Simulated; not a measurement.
Stepwise reaction of `BOC=C` with water, as a gas-phase model of exchange steps in deposition or etching. ΔE in kJ/mol; ΔG adds harmonic PBE0-D4 terms to CCSD(T)/CBS, at 1 bar.

Gas-phase electronic energies from the program, PBE0-D4/def2-TZVP geometries. CBS: MP2 limit from def2 TZ/QZ plus the TZ coupled-cluster correction, frozen cores. This one scheme is used for every species. DFT in def2-TZVPP. B3LYP here is the variant with VWN-RPA as its local correlation; programs differ in this. Each species was taken in one conformer, which may not be the lowest.

```json
{"step": "2", "reaction": "`C=COBO` + H₂O → `C=COB(O)O` + H₂", "PBE-D4": "-108.5", "B3LYP-D4": "-112.9", "ωB97M-V": "-112.8", "CCSD(T)/CBS": "-107.8", "ΔG(400 K)": "-106.3"}
```

Q: Give the row of step 1, `BOC=C` + H₂O → `C=COBO` + H₂. (Best estimate.)

A: Computed: 
| step | reaction | PBE-D4 | B3LYP-D4 | ωB97M-V | CCSD(T)/CBS | ΔG(400 K) |
| --- | --- | --- | --- | --- | --- | --- |
| 1 | `BOC=C` + H₂O → `C=COBO` + H₂ | -110.5 | -109.9 | -111.4 | -104.8 | -102.4 |

Q: By hand: ΔE of the 2 steps together at CCSD(T)/CBS.

A: (-104.8) + (-107.8) = -212.6 kJ/mol, or -106.3 kJ/mol a step.

In ΔE the steps differ by no more than 3.0 kJ/mol. All are downhill at CCSD(T)/CBS. ΔG lies between -106.3 and -102.4 kJ/mol a step. PBE-D4 differs from CCSD(T)/CBS by -5.7 to -0.7 kJ/mol a step. Isolated molecules leave out the surface, adducts and barriers. Largest T1 diagnostic: 0.014.

Wall times of runs on species here (2 to 11 atoms): PBE-D4/def2-TZVPP single point (5 runs), 0.1 to 3.1 s each; B3LYP-D4/def2-TZVPP single point (5 runs), 0.1 to 5 s each; PBE0-D4/def2-TZVP relaxation (5 runs), 0.15 to 33 s each; PBE0-D4/def2-TZVP vibrational analysis (5 runs), 0.15 s to 2.6 min each. They ran on 2 to 4 threads of Arm Neoverse V1 or Arm Neoverse V2 (where recorded). Some hosts were shared, and the program was a development build.
